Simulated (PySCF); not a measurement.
**How methods differ on the ionisation energy of Am⁷⁷⁺**

Am⁷⁷⁺ [Ar] → Am⁷⁸⁺ [Ne] 3s2 3p5 [3p1/2^2 3p3/2^3, M_J = 3/2], as a difference of total energies. Computed with PySCF 2.14 in an uncontracted even-tempered set (17 s from 31 bohr⁻², ratio 2.4; 15 p from 40 bohr⁻², ratio 2.4; 4 d from 140 bohr⁻², ratio 2.6; 4 f from 210 bohr⁻², ratio 2.6), with the two-component X2C-1e Hamiltonian. Correlated levels: 1s2 frozen; the 50 highest virtual spinors dropped. "Screened" scales the spin-orbit matrix elements by Boettger's factors to mimic the two-electron term; Breit and QED terms are absent.

```json
{"method": "GHF (spin-free)", "ionisation energy (eV)": "10817.7"}
{"method": "GMP2 (spin-free)", "ionisation energy (eV)": "10818.9"}
{"method": "GHF (screened spin-orbit)", "ionisation energy (eV)": "10497.8"}
{"method": "GMP2 (screened spin-orbit)", "ionisation energy (eV)": "10499.0"}
```

Breit and QED terms and the two-electron picture change are absent.

The spin-free rows lack the spin-orbit shift.

For comparison: 10490 ± 120 eV (theoretical estimate listed by NIST; NIST Atomic Spectra Database, ionization energies).
